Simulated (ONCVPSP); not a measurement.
Ra: one change to an ONCV potential, before and after

```
Element                 : radium (Ra)
Generator               : ONCVPSP 4.0.1
Type                    : optimised norm-conserving Vanderbilt (ONCV)
Functional              : Wu-Cohen
Relativity              : non-relativistic
Frozen core             : [Xe] 4f14 5d10
Valence charge          : 10
Reference configuration : 6s2 6p6 7s2
Partial waves           : 6s+7s: rc 3.20 bohr, ncon 3, nbas 6, qcut 4 1/bohr, 2 projectors; 6p: rc 2.80 bohr, ncon 4, nbas 9, qcut 4.1 1/bohr, 2 projectors, debl 1 Ha; d scattering state at 0.26 Ha: rc 3.15 bohr, ncon 3, nbas 7, qcut 2.9 1/bohr, 2 projectors, debl 1.4 Ha
Local potential         : polynomial inside 2.10 bohr (lpopt 5, dvloc0 0 Ha)
Core correction         : none
```

In the d channel the program set the typed energies aside and used 0.050, 1.450 Ha.

All-electron outer shells of the reference configuration (Wu-Cohen, non-relativistic, ld1.x):

```csv
shell,level (eV),outermost node (bohr),outermost maximum (bohr)
6s,-28.51,0.96,1.71
6p,-17.20,1.02,1.89
7s,-3.01,2.24,4.58
```

Change: p: debl 3.1.

Cutoffs: the cutoffs (Ha) at which the residual kinetic energy of the hardest occupied pseudo-wave falls to 1 and 0.1 mHa per electron; they do not see the model core or the augmentation charge, which bear on the density cutoff. Errors are all-electron minus pseudo energies relative to the spin-unpolarised reference configuration.

Q: Predict the effect on cutoff, ghosts and configuration errors.

A: The potential gets neither clearly harder nor softer (5.3 Ha and 7.2 Ha → 5.3 Ha and 7.2 Ha); the errors of the 4 common tests hardly move; the range in which the p phases agree narrows (upper end 2.9 → 1.0); neither file shows a bound ghost.

| quantity | base | changed |
| --- | --- | --- |
| cutoff, loose | 5.3 Ha | 5.3 Ha |
| cutoff, tight | 7.2 Ha | 7.2 Ha |
| bound ghosts | none | none |
| GHOST(+) flags under 300 eV | s at 25.0 eV | s at 25.0 eV, p at 118.9 eV |
| error for 6s2 6p6 7s1, meV [ΔE 4.94 eV] | -0.1 | -0.1 |
| error for 6s2 6p6 7s0, meV [ΔE 13.95 eV] | -1.0 | -0.9 |
| error for 6s2 6p6 7s1.5, meV [ΔE 1.98 eV] | 0.0 | 0.0 |
| error for 6s2 6p6 6d0.5 7s1.5, meV [ΔE 0.24 eV] | -0.8 | -0.8 |
| s: phases at 3.25 bohr within 0.05 rad from the reference energy up to (Ha; the scan ends near 5) | 0.9 | 0.9 |
| p: phases at 2.85 bohr within 0.05 rad from the reference energy up to (Ha; the scan ends near 5) | 2.9 | 1.0 |
| d: phases at 3.19 bohr within 0.05 rad from the reference energy up to (Ha; the scan ends near 5) | 3.6 | 3.6 |

Cost: of two timed runs behind this, the shorter took 4.1 s of wall time and the longer 4.2 s, on one thread (processor not recorded).
